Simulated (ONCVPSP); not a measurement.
# What the settings do to the ONCV potential of Po (Z = 84)

Base potential:

ONCVPSP 4.0.1 input, shortened (lines: element, Z, core and valence counts, functional; n l f; lmax; l rc ep ncon nbas qcut; lloc lpopt rc5 dvloc0; l nproj debl; icmod fcfact rcfact), LDA (Perdew-Zunger), scalar-relativistic:

```
  Po 84.00   10    5        3      upf
    1    0    2.00
    2    0    2.00
    2    1    6.00
    3    0    2.00
    3    1    6.00
    3    2   10.00
    4    0    2.00
    4    1    6.00
    4    2   10.00
    4    3   14.00
    5    0    2.00
    5    1    6.00
    5    2   10.00
    6    0    2.00
    6    1    2.00
    2
    0    1.20    0.00    4    7    7.80
    1    1.80    0.00    4    7    6.50
    2    1.20    0.00    4    8   11.40
    2    5    1.20    0.00
    0    2    3.90
    1    2    3.10
    2    0    0.40
    1    0.50    0.00
```

All-electron outer shells of the reference configuration (LDA (Perdew-Zunger), scalar-relativistic, ld1.x):

```csv
shell,level (eV),outermost node (bohr),outermost maximum (bohr)
4d,-477.28,0.18,0.38
4f,-192.00,–,0.34
5s,-190.57,0.43,0.76
5p,-124.69,0.47,0.83
5d,-51.63,0.50,0.99
6s,-34.35,0.95,1.77
6p,-21.48,1.10,2.16
```

Cutoffs, loose and tight: the cutoffs (Ha) at which the residual kinetic energy of the hardest occupied pseudo-wave falls to 1 and 0.1 mHa per electron. They do not see the model core or the augmentation charge, which bear on the density cutoff. Test errors are all-electron minus pseudo excitation energies from the reference, over the configurations 5s2 5p6 5d10 6s2 6p4; 5s2 5p6 5d10 6s2 6p3; 5s2 5p6 5d10 6s2 6p1; 5s2 5p5 5d10 6s2 6p4. A dash means not determined; rows that change the core or the reference have their own tests.

A true bound ghost makes a file unfit for plane-wave use even where its test errors are small: the radial tests pick states by their node count and pass the ghost by.

```json
{"change": "base", "outcome": "generated", "cutoff, loose": "53 Ha", "cutoff, tight": "97 Ha", "bound ghosts": "none", "GHOST(+) flags above zero": "none", "largest test error (meV)": "-171"}
{"change": "d: qcut 7.7", "outcome": "generated", "cutoff, loose": "53 Ha", "cutoff, tight": "97 Ha", "bound ghosts": "none", "GHOST(+) flags above zero": "p", "largest test error (meV)": "-156"}
{"change": "d: qcut 11.2", "outcome": "generated", "cutoff, loose": "53 Ha", "cutoff, tight": "97 Ha", "bound ghosts": "none", "GHOST(+) flags above zero": "none", "largest test error (meV)": "-171"}
{"change": "d: qcut 12.4", "outcome": "generated", "cutoff, loose": "53 Ha", "cutoff, tight": "97 Ha", "bound ghosts": "none", "GHOST(+) flags above zero": "none", "largest test error (meV)": "-174"}
{"change": "d: qcut 15.1", "outcome": "generated", "cutoff, loose": "53 Ha", "cutoff, tight": "97 Ha", "bound ghosts": "none", "GHOST(+) flags above zero": "none", "largest test error (meV)": "-177"}
```

Problem. What comes out with this change to the base: d: qcut 9?

Solution. outcome: generated; cutoff, loose: 53 Ha; cutoff, tight: 97 Ha; bound ghosts: p; GHOST(+) flags above zero: none; largest test error (meV): -133.

Problem. What comes out with this change to the base: d: qcut 17.2?

Solution. outcome: generated; cutoff, loose: 79 Ha; cutoff, tight: 99 Ha; bound ghosts: none; GHOST(+) flags above zero: none; largest test error (meV): -185.

Reading the sweep of the qcut of the d channel (base included, trends over the rows without a ghost): The loose cutoff rises from 53 Ha at 7.7 to 79 Ha at 17.2 1/bohr. The waves are optimised to have the least kinetic energy above qcut, so the cutoff follows it (qcut²/2 in Ha). The median size of the test errors (rows with all tests solved) falls from 21.5 meV at 7.7 to 13.0 meV at 17.2 1/bohr. Bound ghosts are found at 9 1/bohr.

Run times: 7 timed runs behind this took 5 to 5.2 s of wall time each (median 5 s), on one thread (processor not recorded).
